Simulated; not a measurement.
Reactions of H4OSeSn, SMILES `[OH][SnH2][SeH]`.

Gas-phase electronic energies from the program, PBE0-D4/def2-TZVP geometries. CCSD(T)/CBS adds triple-zeta CCSD(T) − MP2 to the extrapolated MP2 energy (def2 sets, frozen cores). This one scheme is used for every species. Functionals use def2-TZVPP. B3LYP here is the variant with VWN-RPA as its local correlation; programs differ in this. No spin–orbit coupling; open shells (•) take unrestricted orbitals. Elements past krypton have def2 core potentials. For Ga, In, Se, Sn outer-core shells are correlated without core-valence functions, which leaves a few kJ/mol of doubt a bond. Scalar relativity is left out up to krypton. One conformer a species, not always the lowest.

```
                                                                             reaction  B3LYP-D4 (kJ/mol)  CCSD/CBS(def2) (kJ/mol)  ωB97X-V (kJ/mol)  CCSD(T)/CBS(def2) (kJ/mol)
                                    `[OH][SnH2][SeH]` + H₂S → `[SH][SnH2][SeH]` + H₂O                -39                      -41               -35                         -42
      `[OH][SnH2][SeH]` + `[F][Al]([F])[Cl]` → `[F][Al]([F])[SeH]` + `[OH][SnH2][Cl]`                 22                       24                20                          24
                                         `[OH][SnH2][SeH]` → `[SeH]`• + `[OH][SnH2]`•                279                      304               298                         314
                                   `[OH][SnH2][SeH]` + NH₃ → `[NH2][SnH2][OH]` + H₂Se                 92                       91                86                          91
         `[OH][SnH2][SeH]` + `CN[Si](F)(F)F` → `C[NH][SnH2][OH]` + `F[Si](F)(F)[SeH]`                111                      110               106                         106
                                   `[OH][SnH2][SeH]` + CH₄ → `[CH3][SnH2][SeH]` + H₂O                 48                       38                46                          38
                   `[OH][SnH2][SeH]` + `[OH][GaH2]` → `[OH][GaH][SeH]` + `[OH][SnH3]`                -20                      -19               -21                         -18
                        `[OH][SnH2][SeH]` + `N[SiH3]` → `[OH][SnH2][NH][SiH3]` + H₂Se                 70                       67                65                          66
`[OH][SnH2][SeH]` + `C[O][In]([NH2])[SH]` → `C[O][SnH2][SeH]` + `[NH2][In]([OH])[SH]`                 -3                       -4                -3                          -4
                                         `[OH][SnH2][SeH]` → `[OH]`• + `[SeH][SnH2]`•                366                      393               392                         405
```

Largest T1 diagnostic: 0.017, for `[OH][SnH2]`•.

Wall times of runs on species here (2 to 11 atoms): PBE0-D4/def2-TZVPP single point (27 runs), 0.2 to 8.5 s each on 2 to 4 threads; B3LYP-D4/def2-TZVPP single point (27 runs), 0.25 to 13 s each on 2 to 4 threads; wB97X-V/def2-TZVPP single point (27 runs), 0.45 to 18 s each on 2 to 4 threads; PBE0-D4/def2-TZVP relaxation (27 runs), 0.6 s to 4 min each on 2 to 4 threads; CCSD(T)/def2-TZVPP single point (27 runs), 0.3 s to 6.9 min each on 2 to 4 threads, plus one NVIDIA H100 GPU for 2 of the runs; PBE0-D4/def2-TZVP vibrational analysis (25 runs), 0.8 s to 7.6 min each on 2 to 4 threads. They ran on various AMD EPYC and Arm Neoverse processors (where recorded). Some hosts and some GPUs were shared, so the times are rough. The program was a development build.
